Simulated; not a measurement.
**A barrier at the coupled-cluster level**

Start structure (CH₆FNOSi, singlet), relaxed at PBE0-D4/def2-TZVP:

```xyz
11
angstrom
H -0.7492 -1.0492 -1.5408
O -0.3733 -1.2395 -0.6502
C -0.0387 -0.0938 -0.0719
Si 0.7082 -0.3099 1.6678
N -0.2257 1.0140 -0.6793
H -0.8488 0.7389 -2.0596
F -1.2058 0.1638 -2.7826
H 1.9413 -1.1240 1.5622
H -0.2864 -0.9799 2.5374
H 1.0162 1.0520 2.1694
H 0.0625 1.8276 -0.1524
```

The step: CH₅NOSi ([NH][C]([OH])[SiH3]) + HF → CH₅NOSi ([NH2][C]([O])[SiH3]) + HF; bonds formed: H1–F7, N5–H6; bonds broken: H1–O2, H6–F7. Basis: def2-TZVPP and def2-QZVPP; cores frozen in the correlated methods. Extrapolation: Hartree–Fock as exp(−7.88 √X), correlation as X^−2.97. Energies below are by CCSD(T) at an estimated basis limit (MP2 extrapolated from triple and quadruple zeta, plus CCSD(T) − MP2 in triple zeta).

(1) What are the electronic barrier and the energy of the step, from the start structure to the end structure? (Judge from chemistry; the value comes from the calculation.)

The T1 diagnostic stays at or below 0.016.

Answers

(1) The calculation gives: Barrier 21.4 kJ/mol; step energy -36.8 kJ/mol (downhill); reverse barrier, their difference, 58.2 kJ/mol. Barrier and step energy count from the start structure, the reverse barrier from the end structure.

The saddle point: One imaginary mode of 826i cm⁻¹.
```json
{"pair": "H1–F7", "start (Å)": "1.79", "saddle (Å)": "1.40", "end (Å)": "0.97"}
{"pair": "N5–H6", "start (Å)": "1.54", "saddle (Å)": "1.20", "end (Å)": "1.01"}
{"pair": "H1–O2", "start (Å)": "0.99", "saddle (Å)": "1.06", "end (Å)": "1.56"}
{"pair": "H6–F7", "start (Å)": "0.99", "saddle (Å)": "1.22", "end (Å)": "2.07"}
```

Zero-point energy (harmonic, PBE0-D4): ZPE is 195.0 kJ/mol at the start and 185.7 kJ/mol at the saddle, so the barrier goes from 21.4 to 12.1 kJ/mol.

Labels in which every atom is bracketed show which atoms are joined, not bond orders.

For scale, one of the runs: CCSD(T)/def2-TZVPP, 250 basis functions, launched by `dft run in.yaml --threads 8 --pin off --events-out ev --progress --plain --max-ram 19148MiB`. The run took 110 s on 8 CPU threads of an Arm Neoverse V1 (shared host), with 5.6 GiB of host memory at its peak.
